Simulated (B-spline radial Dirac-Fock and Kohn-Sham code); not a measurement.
Binding energies of Np⁺

System: the Np⁺ ion in the configuration [Rn] 5f4 7s1 7p1 (an excited configuration); nuclear rms radius 5.7436 fm (A = 237).

Method: Dirac-Fock ΔSCF + Breit + QED. Computed with a radial atomic solver. Correlation and solid-state effects are left out. Energies are counted from the vacuum level. Subshells whose hole state is unreliable or did not converge are left out.

All terms are in eV, carry their sign (relaxation lowers the binding energy) and add up to the binding energy; ⟨r⟩ is the mean radius of the orbital in the initial state.

```
subshell  −ε (Koopmans)  relaxation    Breit      QED  binding energy  ⟨r⟩ (bohr)
      1s       119550.5     -106.52  -498.36  -266.10        118679.6       0.013
      2s        22619.2      -64.19   -62.11   -44.31         22448.6       0.056
   2p1/2        21792.8      -70.08  -102.81    -3.67         21616.3       0.045
   2p3/2        17749.3      -63.80   -54.44    -5.81         17625.3       0.055
      3s         5823.5      -36.86   -12.28   -10.42          5763.9       0.145
   3p1/2         5448.4      -38.48   -20.77    -1.17          5387.9       0.136
   3p3/2         4504.6      -35.01   -10.22    -1.56          4457.8       0.154
   3d3/2         3914.9      -38.77    -9.04     0.73          3867.9       0.133
   3d5/2         3726.0      -37.64    -5.94     0.26          3682.7       0.139
      4s         1547.2      -17.70    -2.79    -2.77          1524.0       0.314
   4p1/2         1376.5      -17.86    -4.85    -0.24          1353.5       0.313
   4p3/2         1126.0      -16.03    -2.02    -0.35          1107.6       0.348
   4d3/2          853.3      -16.34    -1.47     0.23           835.8       0.345
   4d5/2          807.1      -15.80    -0.73     0.11           790.7       0.355
   4f5/2          447.7      -16.65     0.03     0.21           431.3       0.344
   4f7/2          435.7      -16.36     0.35     0.16           419.9       0.349
      5s          367.9       -7.66    -0.59    -0.67           359.0       0.658
   5p1/2          298.6       -7.34    -1.01    -0.03           290.2       0.684
   5p3/2          238.9       -6.41    -0.33    -0.05           232.1       0.759
   5d3/2          134.0       -5.62    -0.15     0.07           128.3       0.849
   5d5/2          124.9       -5.34     0.00     0.05           119.6       0.877
      5f          19.15       -2.82     0.11     0.04           16.48       1.360
   6p1/2          46.73       -1.86    -0.16     0.00           44.71       1.609
   6p3/2          36.03       -1.45    -0.04     0.00           34.55       1.830
      7s          12.96       -0.18    -0.01    -0.02           12.75       3.738
      7p           8.23       -0.06    -0.01     0.00            8.17       5.096
```

For the deepest level, K (1s), the Breit terms make up -0.420 % of the binding energy, QED -0.224 % and orbital relaxation -0.090 %.

Spin-orbit splittings: 2p 3991.0 eV, 3p 930.2 eV, 3d 185.2 eV, 4p 246.0 eV, 4d 45.08 eV, 4f 11.43 eV, 5p 58.15 eV, 5d 8.73 eV.
